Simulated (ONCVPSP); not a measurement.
Logarithmic derivatives: Ti, ONCV

```json
{
 "Element": "Ti (Z = 22)",
 "Generator": "ONCVPSP 4.0.1",
 "Type": "optimised norm-conserving Vanderbilt (ONCV)",
 "Functional": "PBEsol",
 "Relativity": "scalar-relativistic",
 "Frozen core": "[Ne]",
 "Valence charge": "12",
 "Reference configuration": "3s2 3p6 3d3 4s1",
 "Partial waves": "3s+4s: rc 2.00 bohr, ncon 3, nbas 8, qcut 6 1/bohr, 2 projectors; 3p: rc 1.40 bohr, ncon 3, nbas 6, qcut 7.9 1/bohr, 2 projectors, debl 1.9 Ha; 3d: rc 1.90 bohr, ncon 3, nbas 7, qcut 8.1 1/bohr, 1 projector",
 "Local potential": "polynomial inside 0.95 bohr (lpopt 5, dvloc0 4 Ha)",
 "Core correction": "Teter function, fcfact 2.75, rcfact 1.4"
}
```

The phase is arctan(r·R′/R) of the radial function R(r), unwrapped; energies in Ha, scanned from -4 to 5 Ha. A pole is an energy at which the radial function vanishes at the test radius. The pseudo phase is shifted by a multiple of π to meet the all-electron one at the reference energy, and phase errors are pseudo minus all-electron; the curves can meet again beyond the range given. Levels narrower than the energy grid can be missing from the lists of poles.

| channel | radius (bohr) | reference energy (Ha) | poles, all-electron | poles, pseudo | unbroken range about the reference energy with phases within 0.05 rad | phase error 1 Ha above the reference energy (rad) |
| --- | --- | --- | --- | --- | --- | --- |
| s | 2.03 | -0.14 | -2.06, 3.23 | -2.06, 3.07 | below 4.0 | -0.003 |
| p | 1.42 | -1.31 | -0.06 | -0.06 | the whole range | -0.000 |
| d | 1.93 | -0.07 | 0.42, 4.91 | 0.44 | below 1.0 | +0.039 |

Phases in the s channel:

```
E (Ha)  all-electron  pseudo
 -3.98         1.320   1.320
 -3.74         1.304   1.304
 -3.50         1.283   1.283
 -3.26         1.256   1.256
 -3.02         1.216   1.215
 -2.78         1.143   1.143
 -2.54         0.948   0.947
 -2.30        -0.534  -0.534
 -2.06        -1.570  -1.570
 -1.82        -1.736  -1.736
 -1.58        -1.818  -1.818
 -1.34        -1.883  -1.883
 -1.10        -1.950  -1.950
 -0.86        -2.030  -2.030
 -0.62        -2.136  -2.136
 -0.38        -2.293  -2.294
 -0.14        -2.543  -2.543
  0.10        -2.939  -2.939
  0.34        -3.440  -3.441
  0.58        -3.859  -3.861
  0.82        -4.127  -4.129
  1.06        -4.292  -4.295
  1.30        -4.401  -4.404
  1.54        -4.476  -4.480
  1.78        -4.532  -4.537
  2.02        -4.576  -4.581
  2.26        -4.611  -4.618
  2.50        -4.641  -4.649
  2.74        -4.667  -4.677
  2.98        -4.690  -4.703
  3.22        -4.711  -4.729
  3.46        -4.732  -4.755
  3.70        -4.752  -4.784
  3.94        -4.773  -4.818
  4.18        -4.794  -4.863
  4.42        -4.818  -4.931
  4.66        -4.845  -5.056
  4.90        -4.877  -5.382
```

The ONCVPSP run behind this took 3.2 s of wall time on one thread (processor not recorded).
